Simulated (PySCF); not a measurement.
**Steps of a relaxation of [Pm(NC)2]+**

[Pm(NC)2]+ (singlet in the valence; each metal's 4f electrons, 4 of them, lie in its core potential, out of spins and levels). PySCF 2.14.0, RKS PBE0, Pm lcecp-1-SVP with ECP50, N def2-SVP, C def2-SVP; non-relativistic Hamiltonian with scalar-relativistic core potentials where named; density fitting; no spin-orbit coupling. Origin of the start: template. Columns: position (Å) and force (eV/Å). Energies are counted from the last step; some of the 15 steps are shown. Forces carry noise of the integration grid, about 0.01 to 0.03 eV/Å.

Run from Python with OMP_NUM_THREADS=2. Where DIIS fails, smearing, a level shift and second-order steps follow.
It took 32 s on 2 threads of Arm Neoverse V2, on a shared host, from the converged density of the start.

```xyz
5
step 0  E = 0.783 eV
Pm    0.0000    0.0000   -0.3166     0.00    0.00    1.98
N     2.1816    0.0000    0.6597    -3.91    0.00   -1.63
C     3.2587    0.0000    1.1417     1.44    0.00    0.64
N    -2.1816    0.0000    0.6597     3.91    0.00   -1.63
C    -3.2587    0.0000    1.1417    -1.44    0.00    0.64
```

```xyz
5
step 5  E = 0.013 eV
Pm    0.0000    0.0000   -0.5171     0.00    0.00    0.28
N     1.8278    0.0000    0.6699    -0.33    0.00   -0.22
C     2.8837    0.0000    1.2317     0.08    0.00    0.08
N    -1.8278    0.0000    0.6699     0.33    0.00   -0.22
C    -2.8837    0.0000    1.2317    -0.08    0.00    0.08
```

```xyz
5
step 9  E = 0.003 eV
Pm    0.0000    0.0000   -0.5901     0.00    0.00   -0.02
N     1.7702    0.0000    0.6450     0.27    0.00    0.12
C     2.7801    0.0000    1.2932    -0.22    0.00   -0.11
N    -1.7702    0.0000    0.6450    -0.27    0.00    0.12
C    -2.7801    0.0000    1.2932     0.22    0.00   -0.11
```

Problem. Where does the relaxation end?

Solution. It converges at step 14 in C2v:
```xyz
5
step 14  E = 0
Pm    0.0000    0.0000   -0.6142
N     1.7763    0.0000    0.6172
C     2.7365    0.0000    1.3330
N    -1.7763    0.0000    0.6172
C    -2.7365    0.0000    1.3330
```

Problem. How did the contacts change?

Solution. 
```csv
contact,start (Å),end (Å)
Pm1–N2 (NC),2.390,2.161
Pm1–N4 (NC),2.390,2.161
```


An lcecp potential fixes the number of 4f electrons, so in runs with it no electron can move into or out of that shell.
